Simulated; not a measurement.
Species: Eu+. Configuration: [Xe] 4f7 6s1 (the NIST ground configuration).

Calculated with a radial shooting solver on a logarithmic mesh with Libxc functionals: scalar-relativistic Kohn-Sham, PBE, spin-unpolarised, spherical densities, point nucleus.

Energy parts (eV):
total: -295075.98
kinetic: 316151.57
electron-nucleus: -718879.40
Hartree: 114233.15
exchange-correlation: -6581.30

Orbitals (lengths in bohr, moments of r in powers of bohr; <r^-3> diverges for s and p1/2; r(90%) holds 90 % of the orbital's charge):
orbital  occ.  eigenvalue (eV)  <r^-3>      <r>  r(90%)      <r^2>
1s          2        -48377.68       -  0.02232  0.0403  0.0006791
2s          2        -7949.343       -  0.09511   0.147    0.01068
2p          6        -7082.768   10780  0.08389   0.137   0.008591
3s          2        -1754.073       -   0.2495   0.366    0.07114
3p          6        -1484.434    2246   0.2480   0.371    0.07129
3d         10        -1124.159   304.0   0.2259   0.352    0.06001
4s          2        -353.1609       -   0.5660   0.813     0.3616
4p          6        -264.4872   496.7   0.5994   0.872     0.4086
4d         10        -141.0003   55.88   0.6542   0.984     0.4968
5s          2         -50.9138       -    1.381    1.99      2.145
5p          6         -30.0065   64.42    1.626    2.39      3.006
4f          7          -8.9012   6.819   0.9673    1.71      1.292
6s          1          -8.5269       -    3.859    5.61      16.75
5d          0          -7.1278   2.599    2.817    4.51      9.539
6p          0          -5.3394   5.686    4.952    7.21      27.58

The highest occupied level is 6s at -8.527 eV. For comparison, the ionisation energy in NIST's Atomic Spectra Database is 11.24 eV (semi-empirical). In exact Kohn-Sham theory the highest level is minus the ionisation energy, but local and semilocal functionals leave it too shallow, through self-interaction and a potential that decays too fast; potentials with the right tail come closer. Summed over all electrons, <r^2> = 57.51 bohr^2, which gives a Langevin (diamagnetic) susceptibility term of -45.5 x 10^-6 cm^3/mol. The density falls to 0.001 e/bohr^3 at r = 4.51 bohr.

Beside tabulated values, note that spin-unpolarised runs miss the spin-polarisation part of the exchange energy of open shells.

The run behind this needed 0.25 s of wall time on one thread (processor not recorded).
